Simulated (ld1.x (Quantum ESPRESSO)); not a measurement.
Md (Z = 101) ultrasoft: all-electron and pseudo phase curves

Md, ultrasoft, made with ld1.x (Quantum ESPRESSO) 7.5 (PBE, scalar-relativistic). Core [Xe] 4f14 5d10, reference 5f13 6s2 6p6 6d0 7s0.5 7p0 (charge +1.5). Waves: 6s (bound): rcut 1.24, rcutus 1.32 bohr; 7s (bound): rcut 1.24, rcutus 1.32 bohr; 6p (bound): rcut 2.55, rcutus 2.80 bohr; 7p (bound, empty): rcut 2.55, rcutus 2.80 bohr; 6d (bound, empty): rcut 2.50, rcutus 3.30 bohr; 6d channel at -0.15 Ry: rcut 2.50, rcutus 3.30 bohr; 5f (bound): rcut 1.00, rcutus 1.10 bohr; 5f channel at -0.7 Ry: rcut 1.00, rcutus 1.10 bohr. Local part: all-electron potential smoothed inside 1.60 bohr (lloc = -1). Core correction: Bessel-smoothed model core, default radius (core density twice the valence density). Augmentation charge: PSQ, radius 0.70 bohr.

The phase is arctan(r·u′/u) with u = r·R(r), unwrapped; energies in Ry, scanned from -7 to 5 Ry. A pole is an energy at which the radial function vanishes at the test radius. The pseudo phase is shifted by a multiple of π to meet the all-electron one at the reference energy, and phase errors are pseudo minus all-electron; the curves can meet again beyond the range given. Levels narrower than the energy grid can be missing from the lists of poles.

```json
{"channel": "s", "radius (bohr)": "3.59", "reference energy (Ry)": "-0.94", "poles, all-electron": "-0.07, 4.77", "poles, pseudo": "-0.07, 4.76", "unbroken range about the reference energy with phases within 0.05 rad": "the whole range", "phase error 1 Ry above the reference energy (rad)": "-0.000"}
{"channel": "p", "radius (bohr)": "3.59", "reference energy (Ry)": "-0.56", "poles, all-electron": "-2.62, 1.23", "poles, pseudo": "-2.62, -2.44, 0.78, 4.79", "unbroken range about the reference energy with phases within 0.05 rad": "-2.3 to 0.1", "phase error 1 Ry above the reference energy (rad)": "-0.059"}
{"channel": "d", "radius (bohr)": "3.59", "reference energy (Ry)": "-0.69", "poles, all-electron": "-0.31, 3.24", "poles, pseudo": "-0.31, 3.49", "unbroken range about the reference energy with phases within 0.05 rad": "below 1.1", "phase error 1 Ry above the reference energy (rad)": "+0.001"}
{"channel": "f", "radius (bohr)": "3.59", "reference energy (Ry)": "-1.19", "poles, all-electron": "-1.18, 1.85", "poles, pseudo": "-1.18, 1.85", "unbroken range about the reference energy with phases within 0.05 rad": "the whole range", "phase error 1 Ry above the reference energy (rad)": "-0.000"}
```

Note: ghost state, extra bound levels that the all-electron valence spectrum of the same l lacks: d at -8.9 eV (p not tested). A true bound ghost makes a file unfit for plane-wave use. Its overlap operator is not positive definite in a basis up to 400 Ry (lowest eigenvalue p -0.38), so the file is unfit for use: the generalised eigenproblem breaks down once the basis is large enough, and its test numbers describe a broken file.

Phases in the f channel:

| E (Ry) | all-electron | pseudo |
| --- | --- | --- |
| -7.00 | 1.464 | 1.464 |
| -6.48 | 1.460 | 1.460 |
| -5.96 | 1.455 | 1.455 |
| -5.44 | 1.450 | 1.450 |
| -4.92 | 1.444 | 1.444 |
| -4.40 | 1.436 | 1.436 |
| -3.88 | 1.427 | 1.427 |
| -3.36 | 1.416 | 1.416 |
| -2.84 | 1.402 | 1.402 |
| -2.32 | 1.383 | 1.383 |
| -1.80 | 1.355 | 1.355 |
| -1.28 | 1.267 | 1.267 |
| -0.76 | -1.869 | -1.869 |
| -0.24 | -2.020 | -2.020 |
| 0.28 | -2.614 | -2.614 |
| 0.80 | -4.204 | -4.205 |
| 1.32 | -4.581 | -4.581 |
| 1.84 | -4.710 | -4.710 |
| 2.36 | -4.799 | -4.800 |
| 2.88 | -4.911 | -4.912 |
| 3.40 | -5.223 | -5.229 |
| 3.92 | -7.043 | -7.059 |
| 4.44 | -7.618 | -7.621 |
| 4.96 | -7.745 | -7.746 |

Run time: the calculation behind this took 2.5 s of wall time on one thread (processor not recorded).
